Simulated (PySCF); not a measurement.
# Db⁷⁴⁺: fine-structure interval

Db⁷⁴⁺ [Ar] 3d10 4s2 4p1 [4p1/2^1, M_J = 1/2] → Db⁷⁴⁺ [Ar] 3d10 4s2 4p1 [4p3/2^1, M_J = 3/2], as a difference of total energies. Computed with PySCF 2.14 in an uncontracted even-tempered set (15 s from 16 bohr⁻², ratio 2.8; 14 p from 21 bohr⁻², ratio 2.8; 8 d from 37 bohr⁻², ratio 2.8; 4 f from 82 bohr⁻², ratio 3), with the two-component X2C-1e Hamiltonian. Correlated levels: [Ne] frozen; the 64 highest virtual spinors dropped. "Screened" scales the spin-orbit matrix elements by Boettger's factors to mimic the two-electron term; Breit and QED terms are absent.

```
                    method  fine-structure interval (cm⁻¹)
 GHF (screened spin-orbit)                         5280000
GMP2 (screened spin-orbit)                         5275100
     GHF (bare spin-orbit)                         5413800
```
